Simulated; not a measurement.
Mulliken charges of C$_{2}$H$_{5}$AsSi (`[SiH3][As]1C=C1`) from PBE/def2-TZVPP (PBE0-D4/def2-TZVP geometry).

```tsv
atom	x (Å)	y (Å)	z (Å)	charge (e)
Si1	0.096	1.153	-1.096	0.092
As2	0.588	-1.162	-0.723	0.083
C3	-0.621	-1.398	0.824	-0.143
C4	0.549	-1.079	1.253	-0.143
H5	0.482	1.574	-2.473	-0.052
H6	0.836	1.999	-0.119	-0.051
H7	-1.361	1.403	-0.916	-0.051
H8	-1.632	-1.647	1.106	0.133
H9	1.153	-0.889	2.126	0.133
```

Q: By hand: the dipole of these point charges (1 e Å = 4.8032 D).

A: Σ q r = (0.006, -0.229, 0.153) e Å, of length 0.275 e Å = 1.32 D.

Q: How does the dipole of the full density compare? (Estimate.)

A: The calculation gave: (-0.074, -0.085, 0.266) e Å, 1.39 D; the point charges give 0.95 times that, at 41° from its direction.

Point charges leave out the atoms' own dipoles, such as those of lone pairs, and Mulliken's split depends on the basis, so the two needn't agree.

Wall-clock times of runs on this molecule (9 atoms): PBE0-D4/def2-TZVPP single point, 3.9 s; PBE0-D4/def2-TZVP relaxation, 19 s; PBE0-D4/def2-TZVP vibrational analysis, 2 min. They ran on 4 threads (processor not recorded). The program was a development build.
